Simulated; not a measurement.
Basis-set extrapolation for CH$_{6}$Cl$_{2}$Si$_{2}$, SMILES `[SiH3]C([SiH3])(Cl)Cl` (PBE0-D4/def2-TZVP geometry, frozen core, the Gaussian-basis code of the program). Multiplicity 1, RHF reference.

```json
{"": "HF", "def2-TZVPP": "-1538.267531", "def2-QZVPP": "-1538.312905"}
{"": "MP2 correlation", "def2-TZVPP": "-0.808259", "def2-QZVPP": "-0.877438"}
{"": "CCSD(T) correlation", "def2-TZVPP": "-0.919087", "def2-QZVPP": "not run"}
```

Energies in hartree. Use E(X) = E(∞) + A·exp(−7.88·√X) for Hartree–Fock and E(X) = E(∞) + B·X^(−2.97) for correlation, with X = 3 and 4, and add CCSD(T) minus MP2 of the smaller set to the MP2 limit.

Q: What is the CCSD(T) energy at the basis-set limit?

A: HF limit: -1538.312905 + (-0.045374) × 0.13774 = -1538.31915. MP2 limit: -0.877438 + (-0.069179) × 0.74074 = -0.92868. Higher-order term: -0.919087 − (-0.808259) = -0.11083. Total: -1539.35866 hartree, 4.68 eV below CCSD(T)/def2-TZVPP.

Wall-clock times of runs on this molecule (11 atoms): PBE0-D4/def2-TZVPP single point, 5.5 s; CCSD(T)/def2-TZVPP single point, 4 min. They ran on 4 threads of Arm Neoverse V1. The hosts were shared with other jobs. The program was a development build.
